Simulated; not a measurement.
trans-Ge(py)2F4 (C10H10F4GeN2). The state is a triplet with charge 0. Geometry PBE-D4/def2-SVP, that of the neutral singlet; atoms count from 1.

```xyz
27

Ge    0.0069    0.0042   -0.0003
N     0.4478   -0.8655   -1.8096
C     0.6191   -2.1985   -1.8747
C     0.9140   -2.8255   -3.0893
C     1.0289   -2.0386   -4.2457
C     0.8465   -0.6502   -4.1529
C     0.5538   -0.0914   -2.9049
H     0.5093   -2.7341   -0.9205
H     1.0502   -3.9159   -3.1224
H     1.2594   -2.5057   -5.2156
H     0.9287   -0.0013   -5.0365
H     0.3955    0.9841   -2.7382
N    -0.4388    0.8712    1.8090
C    -1.7266    1.0002    2.1770
C    -2.0680    1.5813    3.4021
C    -1.0411    2.0311    4.2463
C     0.2947    1.8864    3.8408
C     0.5621    1.2949    2.6022
H    -2.4627    0.6201    1.4537
H    -3.1259    1.6780    3.6851
H    -1.2808    2.4921    5.2170
H     1.1259    2.2262    4.4750
H     1.5756    1.1411    2.2040
F     1.2945   -0.9815    0.7894
F    -1.2817    0.9896   -0.7897
F    -1.1949   -1.3004    0.3312
F     1.2079    1.3084   -0.3322
```

Single mean-field runs in def2-TZVP are fitted with def2-universal-jkfit. At PBE0-D4/def2-TZVP a singlet of charge 0 lies 4.18 eV below the triplet at the same geometry.

Q: Estimate the Mulliken populations from the PBE0/def2-TZVP orbitals of the program.

A: 
```tsv
atom	charge (e)	spin (α − β)
Ge1	1.22	-0.01
N2	-0.12	0.00
C3	-0.03	0.00
C4	-0.08	0.00
C5	-0.12	0.00
C6	-0.08	0.00
C7	-0.03	0.00
H8	0.17	0.00
H9	0.15	0.00
H10	0.14	0.00
H11	0.15	0.00
H12	0.17	0.00
N13	-0.18	0.27
C14	-0.04	0.71
C15	-0.03	-0.06
C16	-0.25	0.45
C17	0.02	0.61
C18	0.00	0.12
H19	0.18	-0.04
H20	0.15	0.00
H21	0.14	-0.03
H22	0.17	-0.03
H23	0.18	-0.01
F24	-0.47	0.00
F25	-0.46	0.00
F26	-0.46	0.00
F27	-0.47	0.00
```
Mulliken values and Mayer orders depend strongly on the basis.

Q: Where does the spin sit?

A: Summed by element: Ge -0.01, N 0.27, C 1.83, H -0.11, F 0.01, of 2 unpaired in all. Largest on single atoms: C14 0.71, C17 0.61, C16 0.45.

Q: And the Mayer bond orders between bonded heavy atoms (over 0.3)?

A: Ge1–N2 0.59 (2.06 Å); Ge1–N13 0.61 (2.06 Å); Ge1–F24 0.79 (1.80 Å); Ge1–F25 0.79 (1.80 Å); Ge1–F26 0.79 (1.80 Å); Ge1–F27 0.79 (1.80 Å); N2–C3 1.35 (1.35 Å); N2–C7 1.35 (1.35 Å); C3–C4 1.40 (1.40 Å); C4–C5 1.43 (1.40 Å); C5–C6 1.43 (1.40 Å); C6–C7 1.40 (1.40 Å); N13–C14 1.01 (1.35 Å); N13–C18 1.45 (1.35 Å); C14–C15 1.28 (1.40 Å); C15–C16 1.54 (1.40 Å); C16–C17 1.07 (1.40 Å); C17–C18 1.30 (1.40 Å).
